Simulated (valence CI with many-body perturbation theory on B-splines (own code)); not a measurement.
Questions on Hs43+

Computed by configuration interaction combined with many-body perturbation theory (CI+MBPT): five valence electrons over a frozen Dirac-Fock core [Kr] 4d10 4f14, radial functions for each j: 9 s, 9 p, 8 d, 6 f, 3 g, 1 h, with the one-electron correlation potential Σ1 (screened to all orders), the two-electron term Σ2, the three-electron term Σ3, Breit, model QED; selected single and double excitations, second order for the rest (own B-spline code, finite nucleus).

No measured spectrum was set against this ion. As an estimate, large intervals hold to a few tenths of a per cent, small ones and those within an open d or f shell to about a per cent. The list stops below the first excitations out of the core. The start configuration was taken from a lighter ion of the sequence.

Levels are named by their leading jj configuration (3d3/2^4 stands for four electrons in 3d with j = 3/2), which in mixed levels can hold well under half, so a name can repeat and another be missing.

Rates and lifetimes use the calculated energies. Strong lines usually hold to 10 to 20 %, long lifetimes can be off by a factor of two.

What is the ground level?

(5s^2 5p1/2^2 5p3/2) J=3/2, composition 49 % 5s2 5p3 2P° + 27 % 5s2 5p3 2D° + 24 % 5s2 5p3 4S°, g = 1.341.

Where does the other parity begin?

At (5s^2 5p1/2^2 5d3/2) J=3/2, 1261200 cm⁻¹.

How well does LS coupling describe the low levels?

Among the lowest 9 levels the leading LS term, summed over configurations, holds 63 % on average. For single configurations the figures are 62 % in LS and 98 % in jj coupling. Terms mix most in the J = 5/2 level at 1596200 cm⁻¹, where the leading one holds 35 %.

Name the longest-lived excited levels whose lifetime is computed, and their main decay.

(5s^2 5p1/2 5p3/2^2) J=5/2 at 1673600 cm⁻¹ lives 25.4 ns, mostly by E2 to (5s^2 5p1/2^2 5p3/2) J=3/2; (5s^2 5p1/2 5p3/2^2) J=1/2 at 1719900 cm⁻¹ lives 16.7 ns, mostly by M1 to (5s^2 5p1/2^2 5p3/2) J=3/2; (5s^2 5p1/2 5p3/2^2) J=3/2 at 1639800 cm⁻¹ lives 12.9 ns, mostly by M1 to (5s^2 5p1/2^2 5p3/2) J=3/2.

What is the ionisation energy?

1710.4 eV.

Cost: the run behind this took 2.3 min (wall time) on one thread of Arm Neoverse V1. The host was shared, so the time is rough.
